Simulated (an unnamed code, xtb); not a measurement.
One start relaxed at several levels (xtb for GFN2-xTB, else the unnamed code in def2-TZVP; the unnamed code runs restricted): SiF3(CH3), start shape: tetrahedral.

```xyz
8

Si    -0.5830     0.5901     0.1048
F     -0.0819     1.6522     1.2227
F     -0.8306     1.3607    -1.3000
F     -1.9667    -0.0980     0.5950
C      0.6753    -0.6836    -0.1214
H      0.6384    -1.0536    -1.1461
H      1.6604    -0.2612     0.0766
H      0.4881    -1.5065     0.5684
```
Charge 0, spin multiplicity 1.

Bonds are judged by distance (1.2 times the sum of covalent radii, 1.32 for bridging hydrogen, 1.5 where pieces are held stiffly; atoms across a flat four-ring of two O, N, S or halogen bridges, and doubly bridged s-block atoms, are not joined).

```tsv
level	first stationary point	lowering from it (kcal/mol)	final structure	point group	C–Si bonds (Å)	F–Si bonds (Å)	C–H bonds (Å)	lowest mode (cm⁻¹)	rough cost (core-s, shared machine)
GFN2-xTB	minimum	0.0	same bonds, four-coordinate with largest angles of 114° and 114°	C3v	1.870	1.587	1.087	65	-
PBE	minimum	0.0	same bonds, tetrahedral	C3v	1.840	1.598	1.099	131	200
PBE0	minimum	0.0	same bonds, tetrahedral	C3v	___	___	___	___	300
```

Estimate the withheld PBE0 entries.


- PBE0, C–Si bonds (Å): 1.828
- PBE0, F–Si bonds (Å): 1.579
- PBE0, C–H bonds (Å): 1.092
- PBE0, lowest mode (cm⁻¹): 134
